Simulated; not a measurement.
Cl2MoO2, charge +2, singlet, at a GFN2-xTB geometry of the parent state (such geometries of metal compounds can be far from the true shape) (the multiplicity is a formal guess) (core potentials on Mo); the program with CAM-B3LYP/def2-SVP.

The program was given this input:
Input:
```yaml
crystal:
  periodic: [false, false, false]
  atoms:
    - {symbol: Mo, position_ang: [0.28291459, -0.05232677, 0.09346190]}
    - {symbol: O, position_ang: [1.48040807, -0.59010544, -0.90696182]}
    - {symbol: O, position_ang: [0.77601742, 0.17276583, 1.65238045]}
    - {symbol: Cl, position_ang: [-0.45390895, 1.80444866, -0.66278406]}
    - {symbol: Cl, position_ang: [-1.30690381, -1.47877563, 0.08109295]}
basis:
  gaussian:
    orbitals: def2-SVP
hamiltonian:
  xc: cam_b3lyp
total_charge: 2
```

Predict the main parts of the log of this run.


```
Functional definition: CAM-B3LYP
903 factors; integrals over basis functions are off by at most 7.1e-4 eV
251 factors; integrals over basis functions are off by at most 6.9e-6 eV
mean field evaluation 1: about -30917.6827 eV, gradient 1.3e2 eV
mean field evaluation 2: about -30632.0235 eV, gradient 3.3e2 eV
mean field evaluation 4: about -30929.4914 eV, gradient 9.7e1 eV
mean field evaluation 8: about -30954.2274 eV, gradient 7.7e0 eV
mean field evaluation 16: about -30954.5597 eV, gradient 3.8e-2 eV
mean field evaluation 32: about -30954.6202 eV, gradient 1.7e0 eV
mean field evaluation 64: about -30954.5549 eV, gradient 4.3e0 eV
mean field -30954.66796313 eV, -1137.5630658174 hartree, gradient 4.5e-6 eV, S^2 0.000000; 7 other end points of the search recorded, 0 dependent functions left out
reference -30954.66809373 eV, -1137.5630706168 hartree; 31, 31 occupied and 64, 64 virtual orbitals, 903 factors
Total energy: -30954.66809373 eV, -1137.5630706168 hartree
```
